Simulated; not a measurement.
`[CH3][Al-]([CH3])([CH3])[OH2+]` → `[CH2]` (triplet) + `[CH3][AlH-]([CH3])[OH2+]` at 600 K and 1 bar (formal loss of a carbene).

Calculated with an electronic-structure code (gas phase, PBE0-D4/def2-TZVP geometries, no zero-point term in ΔE). CBS: MP2 limit from def2 TZ/QZ plus the TZ coupled-cluster correction, frozen cores. This one scheme is used for every species. Triplets are unrestricted, without spin–orbit coupling. Each species was taken in one conformer, which may not be the lowest.

```csv
species,CCSD(T)/CBS energy (Eh),H − E (kJ/mol),S (J/(mol·K))
`[CH3][Al-]([CH3])([CH3])[OH2+]`,-438.02054,436.3,554.4
`[CH2]` (triplet),-39.09499,66.5,220.8
`[CH3][AlH-]([CH3])[OH2+]`,-398.74467,345.1,485.4
```

H − E and S are ideal-gas, rigid-rotor, harmonic terms from PBE0-D4/def2-TZVP, for one conformer and one mirror image of each species, with the whole ground term of open shells counted as degenerate. 1 Eh = 2625.50 kJ/mol, R = 8.31446 J/(mol·K).

By hand: ΔE, ΔH, ΔS and ΔG.

ΔE = (-39.09499) + (-398.74467) − (-438.02054) = 0.18088 Eh = 474.9 kJ/mol. Δ(H − E) = 66.5 + 345.1 − 436.3 = -24.7, so ΔH = 450.2 kJ/mol. ΔS = 220.8 + 485.4 − 554.4 = 151.8 J/(mol·K). ΔG = 450.2 − 600 × (151.8)/1000 = 359.1 kJ/mol.

By hand: the equilibrium constant, and the temperature at which ΔG would vanish if ΔH and ΔS stayed fixed.

log₁₀ K = −ΔG/(RT ln 10) = -31.3. ΔG = 0 at ΔH/ΔS = 2966 K, far beyond where these terms or the molecules hold.

The number of gas molecules changes by +1, which sets the sign of ΔS. A doubt of 5 kJ/mol in ΔE shifts log₁₀ K by 0.4 here. Other conformers and mirror images would add mixing entropy, several J/(mol·K) or more a flexible species. A triplet takes part, so the spin changes. These are equilibria of isolated gas molecules and say nothing of rates. Largest T1 diagnostic: 0.011 (customary marks: 0.02 for closed shells, 0.045 for open ones).

Wall-clock times of runs on species here (3 to 16 atoms): PBE0-D4/def2-TZVP relaxation (3 runs), 2.4 to 31 s each on 2 to 8 threads, plus one NVIDIA H100 GPU for one of the runs; PBE0-D4/def2-TZVP vibrational analysis (3 runs), 1.9 s to 2.2 min each on 2 to 8 threads, plus one NVIDIA H100 GPU for one of the runs. They ran on AMD EPYC 7R13 or AMD EPYC 9B45. The hosts and some GPUs were shared, and the program was a development build.
